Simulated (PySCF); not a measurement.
C₂H₄BFO₂, SMILES O[C@@H]1COB1F. Coordinates come from a PBE-D3(BJ)/def2-SVP optimisation. The structure was generated by enumeration; whether it is a known compound was not checked. One conformer was computed; it need not be the lowest.

Computed equilibrium geometry at PBE-D3(BJ)/def2-SVP (PySCF confirms it by a frequency run) as a Z-matrix (one conformer of several):
```
C
O 1 1.4087
H 2 0.9733 1 108.34
H 1 1.1119 2 107.24 3 -156.69
C 1 1.5612 4 110.00 2 131.93
H 5 1.1097 1 113.15 4 -140.04
H 5 1.1097 6 110.26 1 -133.89
O 5 1.4756 6 110.66 7 -122.13
B 8 1.3712 5 90.12 6 -111.49
F 9 1.3285 8 125.11 5 173.81
```
